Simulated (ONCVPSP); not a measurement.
PBE ONCV dataset for Ge (Z = 32), scalar-relativistic all-electron reference.

Input for ONCVPSP 4.0.1:

```
# ATOM AND REFERENCE CONFIGURATION
# atsym  z   nc   nv     iexc    psfile
  Ge 32.00    5    3        4      upf
#
#   n    l    f
    1    0    2.00
    2    0    2.00
    2    1    6.00
    3    0    2.00
    3    1    6.00
    3    2   10.00
    4    0    1.50
    4    1    2.50
#
# PSEUDOPOTENTIAL AND OPTIMIZATION
# lmax
    2
#
#   l,   rc,      ep,       ncon, nbas, qcut
    0    1.30    0.00    5    9    4.80
    1    2.00    0.00    4    8    4.30
    2    1.00    0.00    4    9   15.20
#
# LOCAL POTENTIAL
# lloc, lpopt,  rc(5),   dvloc0
    4    3    0.90    0.00
#
# VANDERBILT-KLEINMAN-BYLANDER PROJECTORs
# l, nproj, debl
    0    2    1.10
    1    2    2.30
    2    2    3.20
#
# MODEL CORE CHARGE
# icmod, fcfact, rcfact
    2    0.70    0.80
#
# LOG DERIVATIVE ANALYSIS
# epsh1, epsh2, depsh
   -3.00    5.00    0.02
#
# OUTPUT GRID
# rlmax, drl
    6.00    0.01
#
# TEST CONFIGURATIONS
# ncnf
    4
# nvcnf
#   n    l    f
    3
    3    2   10.00
    4    0    2.00
    4    1    2.00
#
    3
    3    2   10.00
    4    0    2.00
    4    1    1.00
#
    3
    3    2   10.00
    4    0    2.00
    4    1    0.00
#
    3
    3    2   10.00
    4    0    0.00
    4    1    4.00
#
```

Command:

```bash
oncvpsp.x < Ge.dat > Ge.out
```

Resulting log (shortened: citation, most of the input echo, consistency checks and plot data are left out):

```
ONCVPSP  (Optimized Norm-Conservinng Vanderbilt PSeudopotential)
scalar-relativistic version 4.0.1

#   n    l    f        energy (Ha)
    1    0    2.00    -4.0284967E+02
    2    0    2.00    -5.0445083E+01
    2    1    6.00    -4.4084417E+01
    3    0    2.00    -6.2255110E+00
    3    1    6.00    -4.2824679E+00
    3    2   10.00    -1.1097409E+00
    4    0    1.50    -4.4920569E-01
    4    1    2.50    -1.5613843E-01

Reference configufation results
  iterations    27
  all-electron total energy (Ha)   -2.09868789D+03

Begin loop to  construct optimized pseudo wave functions
and semi-local pseudopoentials for all angular momenta

   Wellstate for l =  0  n =  5
     eigenvalue =   0.6508
     asymptotic potential =   1.1508
     half-point radius =  3.7833

Calculating optimized projector #   1

 for l=   0

    Fraction of norm inside rc  0.129088
    Optimizing pswf for qcut=   4.80 a_B^-1,  ecut=  11.50 Ha

optimize: ERROR ps0norm > uunorm, code will stop
```

The run stopped because the continuity conditions at rc already need more norm inside rc than the all-electron wave has, so norm conservation cannot be met.

The run took about 0.29 s on one core of a shared server CPU.
